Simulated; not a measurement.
PBE against PBE0 for Mo(O)Cl4. Each level is taken at its own relaxed geometries (where no basis is named, def2-TZVP with def2 ECPs; DFT functionals carry a dispersion term only where D3 is named).

The structure compared is the lowest at PBE0 among those that both levels reach and that pass the checks made (modes over 15 cm⁻¹, clear bonding, no singlet with degenerate open orbitals and, where defined, T1 under 0.022 for singlets or 0.03 for open shells and <S²> within 0.1 of the pure value). Its geometry at PBE0:

```xyz
6

Mo     0.1220    -0.0298     0.1158
O      1.3145    -0.3113     1.2457
Cl    -1.5752     0.3805    -1.4941
Cl     0.2382     2.1847     0.3959
Cl     1.2902    -1.0078    -1.5186
Cl    -1.3896    -1.2164     1.2553
```
Charge 0, spin multiplicity 1. At all four levels this is a trigonal bipyramid (C3v) with O axial, and the longest Cl–Mo bond is the one trans to O. It is not the known form of the MoOCl4 molecule, a square pyramid (C4v) with O at the apex and four equal Cl–Mo bonds; the values below are for the C3v isomer only.

| quantity | PBE | r2SCAN | B3LYP (VWN5) | PBE0 | PBE − PBE0 |
|---|---|---|---|---|---|
| shortest Cl–Mo bond of the singlet (Å) | 2.255 | 2.244 | 2.259 | 2.234 | +0.021 |
| longest Cl–Mo bond of the singlet (Å) | 2.392 | 2.386 | 2.397 | 2.375 | +0.018 |
| mean O–Mo bond of the singlet (Å) | 1.698 | 1.684 | 1.681 | 1.667 | +0.032 |
| highest mode of the singlet (cm⁻¹) | 960 | 999 | 1008 | 1040 | -80 |
| harmonic zero-point energy of the singlet (kcal/mol) | 5.05 | 5.23 | 5.17 | 5.31 | -0.26 |

Singlets are unrestricted at PBE, r2SCAN, B3LYP (VWN5), PBE0. Only some starts were tried; other isomers or loose complexes may lie lower. Multiplicity 3 is left out (borderline bonding at PBE0). Multiplicity 5 is left out (borderline bonding at PBE0). Modes are matched by rank, not by symmetry. 

PBE0 is itself an approximate functional, so these are differences between two approximations. Differences are taken before rounding.
Like structures have the same bonds, angles within 12° and torsions within 30°; open shells and d-metal species must also agree within 0.045 Å and 12 % in the top mode, and such a diatomic may not be both longer by over 0.015 Å and stiffer by over 3 % at one level, to screen out the grossest mismatches of electronic state.
Spin–orbit coupling is left out, which matters for heavy atoms.
Bonds are judged by distance (1.2 times the sum of covalent radii, 1.32 for bridging hydrogen, 1.5 where pieces are held stiffly; atoms across a flat four-ring of two O, N, S or halogen bridges, and doubly bridged s-block atoms, are not joined).
